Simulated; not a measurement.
All-electron atom: Sc V in [Ne] 3s2 3p4 4p1 (not the ground configuration). Method: scalar-relativistic Kohn-Sham, SOGGA, spin-polarised, spherical densities, point nucleus; open shells are filled with parallel spins first; computed with a radial shooting solver on a logarithmic mesh with Libxc functionals.

Unscreened Slater integrals over Kohn-Sham orbitals (cm^-1). They are taken over the spin-up orbitals.

\begin{tabular}{lr}
integral & value \\ \hline
F0(4p,4p) & 75440 \\
F2(4p,4p) & 40326 \\
F0(4p,3p) & 95533 \\
F2(4p,3p) & 25739 \\
G0(4p,3p) & 6809.0 \\
G2(4p,3p) & 8300.1 \\
F0(4p,3s) & 96081 \\
G1(4p,3s) & 8153.9 \\
F0(4p,2p) & 107260 \\
F2(4p,2p) & 10161 \\
G0(4p,2p) & 3793.8 \\
G2(4p,2p) & 4120.0 \\
F0(3p,3p) & 186850 \\
F2(3p,3p) & 95030 \\
F0(3p,3s) & 190750 \\
G1(3p,3s) & 127570 \\
F0(3p,2p) & 251770 \\
F2(3p,2p) & 51257 \\
G0(3p,2p) & 20655 \\
G2(3p,2p) & 21401 \\
F0(3s,3s) & 195030 \\
F0(3s,2p) & 257840 \\
G1(3s,2p) & 22076 \\
F0(2p,2p) & 653730 \\
F2(2p,2p) & 306050 \\
\end{tabular}

Derived for the open shells (J is the average intra-shell exchange parameter used in DFT+U). 3p: J = F2/5 = 19010 cm^-1; in LS coupling 1D lies 6 F2/25 = 22810 cm^-1 above 3P. 4p: J = F2/5 = 8065 cm^-1.

The calculation behind this took 0.1 s on one thread (processor not recorded).
